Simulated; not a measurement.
The numbers below are computed, except where a source is named.
Question: Ionisation of neutral fermium, [Rn] 5f12 7s2, to Fm+, [Rn] 5f12 7s1, under several functionals. Dirac Kohn-Sham, spin-unpolarised, spherical densities, finite nucleus; open shells are shared between the two j in proportion to 2j + 1; a radial shooting solver on a logarithmic mesh with Libxc functionals. The NIST Atomic Spectra Database gives 6.5 eV (semi-empirical). Rank these functionals by the error of their Delta-SCF ionisation energy: B86b exchange with PBE correlation; PW91; exchange-only PBE; revPBE; PBEsol; OLYP; BLYP.

Answer: From best to worst: revPBE 6.635 eV (+0.135); OLYP 6.346 eV (-0.154); BLYP 6.740 eV (+0.240); PBEsol 6.765 eV (+0.265); B86b exchange with PBE correlation 6.771 eV (+0.271); PW91 6.787 eV (+0.287); exchange-only PBE 6.183 eV (-0.317). Spin polarisation and multiplet splitting are left out, so open shells lie too high by an amount that depends on their filling. Sharing an open shell by 2j + 1 raises it above the true ground level by a part of the spin-orbit splitting, which enters the differences from NIST.

Beside tabulated values, note that spin-unpolarised runs miss the spin-polarisation part of the exchange energy of open shells.

Run times: 14 timed runs behind this needed 0.15 to 0.19 s of wall time each (median 0.17 s), on one thread (processor not recorded).
